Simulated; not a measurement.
Clusters of 4 atoms, binary: PBE-D4/def2-TZVP single points on relaxed structures, gas phase. Each cluster is the lowest isomer that a short search found in that spin, judged at the geometry's level, and lower ones may exist. Core potentials for Bi, Nb, Sb, Sn, Ta, Te, no spin–orbit coupling. HOMO and LUMO are taken over both spins. Binding counts from free atoms in the multiplicity of their measured ground term, without zero-point energy. Singlets are spin-restricted. The spins of the ions were chosen, not always searched. A dash marks a value that wasn't run or was left out as unsound. The structures are stationary points that may keep the symmetry of their start. Remarks come from the PBE and PBE0 runs and from stability tests at other levels; not every state was tested. HOMO above LUMO (over both spins in singlets and doublets, within one spin in higher multiplets; at PBE or PBE0), or a gap under 0.15 eV within one spin, warns that the state may not be the lowest or that an electron is smeared out.

```csv
species,atoms,state,geometry,HOMO (eV),LUMO (eV),gap (eV),vertical IE (eV),binding per atom (eV),lowest of the spins relaxed,point group (within 0.1 Å),remarks
AlB3⁺,4,doublet,PBE0-D4/def2-TZVP,-11.35,-10.35,1.01,–,–,"doublet, of doublet/quartet",C2v,spin-contaminated (⟨S²⟩ up to 0.86)
SnGe3⁺,4,doublet,PBE-D4/def2-SVP,-10.01,-9.38,0.63,–,–,"doublet, of doublet/quartet",C2v,–
AsS3,4,doublet; oxidised ion triplet,B3LYP-D4/def2-SVP,-6.03,-5.13,0.89,8.76,2.80,"doublet, of doublet/quartet",Cs,–
AsP3,4,singlet,r2SCAN-D4/def2-SVP,-6.41,-1.75,4.66,9.25,3.28,"singlet, of singlet/triplet/quintet",C3v,gap within one spin near zero at PBE or PBE0 (+1 doublet)
Bi3Te,4,doublet; oxidised ion singlet,PBE-D4/def2-SVP,-4.11,-3.35,0.76,–,2.11,"doublet, of doublet/quartet",Cs,restricted SCF unstable in HF (+1 singlet)
Ta2P2,4,singlet,PBE0-D4/def2-SVP,-3.88,-2.77,1.11,6.41,3.88,"singlet, of singlet/triplet/quintet",C2v,–
Nb2P2,4,singlet,PBE0-D4/def2-SVP,-4.57,-2.99,1.58,6.96,3.94,"singlet, of singlet/triplet/quintet",C2v,spin-contaminated (⟨S²⟩ up to 6.20) (quintet)
Ca2Si2⁺,4,doublet,r2SCAN-D4/def2-TZVP,-7.15,-6.48,0.66,–,–,"doublet, of doublet/quartet",D2h,–
Na3Sb,4,singlet,r2SCAN-D4/def2-TZVP,-3.32,-1.86,1.46,5.30,–,"singlet, of singlet/triplet/quintet",C3v,gap within one spin near zero at PBE or PBE0 (+1 doublet)
Si2C2,4,singlet,PBE-D4/def2-TZVP,-5.91,-3.92,1.99,8.90,4.50,"singlet, of singlet/triplet/quintet",D2h,–
```

The gap (eV) runs from 0.63 (SnGe3⁺) to 4.66 (AsP3). The vertical IE (eV) runs from 5.30 (Na3Sb) to 9.25 (AsP3).

Timing: 54 of the runs behind this (inputs of 4 atoms) needed 0.6 to 54 s of wall time each (median 3.2 s), on 4 threads of various Arm Neoverse and Intel Xeon processors. Of these: PBE-D4/def2-TZVP relaxation, 1.5 s; PBE-D4/def2-TZVP single point (34 runs), 0.6 to 7 s each; PBE0-D4/def2-TZVP relaxation, 6 s; PBE-D4/def2-SVP relaxation (2 runs), 6.5 to 11 s each; B3LYP-D4/def2-SVP relaxation, 18 s; r2SCAN-D4/def2-TZVP relaxation (2 runs), 11 to 54 s each. Launch command of the longest: `dft run in.yaml --threads 4 --pin off --events-out ev --progress --plain --max-ram 3916MiB`. This isn't a like-for-like benchmark. The hosts were shared with other jobs. The program was a development build.
